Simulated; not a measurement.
A set of 12 reactions (isomerisation), with CCSD(T)/CBS values in kJ/mol:

```csv
reaction,ΔE
`[BH2][GeH]([CH3])[SiH3]` → `B[CH]([SiH3])[GeH3]`,-24.8
`C[SiH2]NBCl` → `BN(C)[SiH2]Cl`,65.4
`CSC1C=N1` → `CC1N=C1S`,-37.2
`[BH2][GeH]([CH3])[SiH3]` → `B[CH2][GeH2][SiH3]`,-29.7
`C1C[SiH2][SiH2]1` → `[SiH3]/C=C/[SiH3]`,32.5
`O/C=C(\F)[TeH]` → `O=CC(F)[TeH]`,-21.5
`CC1=CC(O)S1` → `C=CC(=S)OC`,-12.2
`C#COC(N)[SiH3]` → `C=N/C([SiH3])=C\O`,-123.0
`O[SiH]1[CH2][GeH2]1` → `O[CH]1[SiH2][GeH2]1`,204.1
`CO/C=[N]/[GaH2]` → `C=N[CH2][GaH][OH]`,-58.7
`C/C(S)=[CH]/[GaH2]` → `C/C=[CH]\[GaH][SH]`,-121.2
`O=CB([SiH3])[AsH2]` → `BC1O[AsH][SiH2]1`,-13.8
```

Calculated with an electronic-structure code (gas phase, PBE0-D4/def2-TZVP geometries, no zero-point term in ΔE). CBS: MP2 limit from def2 TZ/QZ plus the TZ coupled-cluster correction, frozen cores. This one scheme is used for every species. Double bonds are as drawn, so ΔE can hold a change between cis and trans. DFT in def2-TZVPP. B3LYP here is the variant with VWN-RPA as its local correlation; programs differ in this. Elements past krypton have def2 core potentials. For As, Ga, Ge, Te outer-core shells are correlated without core-valence functions, which leaves a few kJ/mol of doubt a bond. Scalar relativity is left out up to krypton. One conformer a species, not always the lowest. Close contacts that the SMILES don't draw, and that count in the energies: Ga···S 2.63 Å in `C/C(S)=[CH]/[GaH2]`.

Problem. Give the mean, mean absolute and largest difference (level minus CCSD(T)/CBS, kJ/mol) for: PBE-D4, r2SCAN-D4, PBE0-D4, B3LYP-D4, ωB97X-V, ωB97M-V, B2PLYP, B3LYP, HF/def2-TZVPP, MP2/def2-TZVPP, SCS-MP2/def2-TZVPP, CCSD(T)/def2-TZVPP, MP2/def2-QZVPP, CCSD/CBS(def2). (An estimate is asked.)

Solution. The calculation gave: 
```
             level  mean  mean absolute  largest
            PBE-D4   1.8            8.4     21.3
         r2SCAN-D4   1.2            6.4     18.1
           PBE0-D4   2.9            8.1     25.7
          B3LYP-D4  -2.1            6.8    -19.2
           ωB97X-V   1.7            4.5     17.5
           ωB97M-V   0.0            4.6     12.9
            B2PLYP  -0.9            5.7    -15.0
             B3LYP  -1.0            9.0    -20.7
     HF/def2-TZVPP  -1.1           15.1    -38.9
    MP2/def2-TZVPP  -0.1            5.1      8.6
SCS-MP2/def2-TZVPP  -1.3            4.0     -8.6
CCSD(T)/def2-TZVPP  -0.5            2.8     -5.8
    MP2/def2-QZVPP   0.0            5.4    -11.0
    CCSD/CBS(def2)   0.7            1.8     -4.2
```

The largest T1 diagnostic in the set is 0.017, for `O=CB([SiH3])[AsH2]` (customary mark 0.02).

CCSD(T)/CBS is a level of theory with its own doubt, and the functionals carry their triple-zeta basis error, so these figures describe this set and don't rank the functionals.

Wall times of runs on species here (8 to 13 atoms): PBE-D4/def2-TZVPP single point (23 runs), 1.5 to 6.5 s each on 2 to 4 threads; r2SCAN-D4/def2-TZVPP single point (23 runs), 2.4 to 10 s each on 2 to 4 threads; B97M-V/def2-TZVPP single point (15 runs), 3.9 to 14 s each on 2 to 4 threads; MP2/def2-QZVPP single point (22 runs), 13 to 67 s each on 4 threads; CCSD(T)/def2-QZVPP single point, 1.9 min on one NVIDIA H100 GPU, with 2 threads; PBE0-D4/def2-TZVP vibrational analysis (15 runs), 58 s to 4.2 min each on 2 to 4 threads, plus one NVIDIA H100 GPU for one of the runs. They ran on various AMD EPYC, Arm Neoverse and Intel Xeon processors. The hosts and some GPUs were shared with other jobs. The program was a development build.
